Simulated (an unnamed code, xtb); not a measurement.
Species: fluoro(trimethyl)germane, C3H9FGe, net charge 0, singlet state. SMILES: [CH3][Ge]([CH3])([CH3])[F]

Atoms: C1, Ge2, C3, C4, F5, H6, H7, H8, H9, H10, H11, H12, H13, H14. Bonds: C1-Ge2, C1-H6, C1-H7, C1-H8, Ge2-C3, Ge2-C4, Ge2-F5, C3-H9, C3-H10, C3-H11, C4-H12, C4-H13, C4-H14.

Optimised bond lengths (Å) and angles (degrees) at several levels: GFN-FF with xtb; GFN1-xTB with xtb; HF/def2-TZVP with the unnamed code; PBE/def2-TZVP with the unnamed code; B3LYP-D3(BJ)/def2-TZVP with the unnamed code; PBE0/def2-TZVP with the unnamed code; wB97X-V/def2-TZVP with the unnamed code.

```csv
coordinate,GFN-FF,GFN1-xTB,HF/def2-TZVP,PBE/def2-TZVP,B3LYP-D3(BJ)/def2-TZVP,PBE0/def2-TZVP,wB97X-V/def2-TZVP
C1-Ge2,1.945,1.958,1.952,1.961,1.954,1.944,1.942
C1-H6,1.086,1.091,1.085,1.099,1.091,1.092,1.094
C1-H7,1.085,1.091,1.084,1.098,1.090,1.091,1.092
Ge2-C3,1.945,1.958,1.952,1.961,1.954,1.944,1.942
Ge2-F5,1.712,1.770,1.734,1.784,1.771,1.759,1.761
Ge2-C1-H6,110.1,111.9,110.9,110.5,110.4,110.7,110.7
Ge2-C1-H7,109.7,110.8,110.3,110.0,110.1,110.1,110.2
```
